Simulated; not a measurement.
`C[SiH2][AsH2]` + `F[CH2][SnH2][F]` → `[F][SnH2][AsH2]` + `C[SiH2]CF` at 700 K and 1 bar (redistribution).

Computed with an electronic-structure code on PBE0-D4/def2-TZVP structures; ΔE is electronic, products minus reactants. CCSD(T)/CBS adds triple-zeta CCSD(T) − MP2 to the extrapolated MP2 energy (def2 sets, frozen cores). def2 core potentials past Kr. For As, Sn outer-core shells are correlated without core-valence functions, which leaves a few kJ/mol of doubt a bond. Scalar relativity is left out up to krypton. Each species was taken in one conformer, which may not be the lowest.

```tsv
species	CCSD(T)/CBS energy (Eh)	H − E (kJ/mol)	S (J/(mol·K))
`C[SiH2][AsH2]`	-2566.35921	254.5	440.8
`F[CH2][SnH2][F]`	-454.06536	183.4	444.5
`[F][SnH2][AsH2]`	-2551.25762	145.2	440.6
`C[SiH2]CF`	-469.18360	292.7	438.2
```

H − E and S are ideal-gas, rigid-rotor, harmonic terms from PBE0-D4/def2-TZVP, for one conformer and one mirror image of each species. 1 Eh = 2625.50 kJ/mol, R = 8.31446 J/(mol·K).

Question: By hand: ΔE, ΔH, ΔS and ΔG.

Answer: ΔE = (-2551.25762) + (-469.18360) − (-2566.35921) − (-454.06536) = -0.01665 Eh = -43.7 kJ/mol. Δ(H − E) = 145.2 + 292.7 − 254.5 − 183.4 = 0.0, so ΔH = -43.7 kJ/mol. ΔS = 440.6 + 438.2 − 440.8 − 444.5 = -6.5 J/(mol·K). ΔG = -43.7 − 700 × (-6.5)/1000 = -39.2 kJ/mol.

Question: By hand: the equilibrium constant, and the temperature at which ΔG would vanish if ΔH and ΔS stayed fixed.

Answer: log₁₀ K = −ΔG/(RT ln 10) = 2.9. ΔG = 0 at ΔH/ΔS = 6723 K, far beyond where these terms or the molecules hold.

The number of gas molecules stays the same, so ΔS is small and ΔH decides. A doubt of 5 kJ/mol in ΔE shifts log₁₀ K by 0.4 here. Other conformers and mirror images would add mixing entropy, several J/(mol·K) or more a flexible species. Modes under 60 cm⁻¹, often nearly free rotors, make the harmonic entropy too high. These are equilibria of isolated gas molecules and say nothing of rates. Largest T1 diagnostic: 0.013 (customary marks: 0.02 for closed shells, 0.045 for open ones).

Wall times of runs on species here (7 to 11 atoms): PBE0-D4/def2-TZVP relaxation (4 runs), 23 s to 1.7 min each; PBE0-D4/def2-TZVP vibrational analysis (4 runs), 53 s to 3.1 min each. They ran on 2 threads of various AMD EPYC, Arm Neoverse and Intel Xeon processors. The hosts were shared, so the times are rough. The program was a development build.
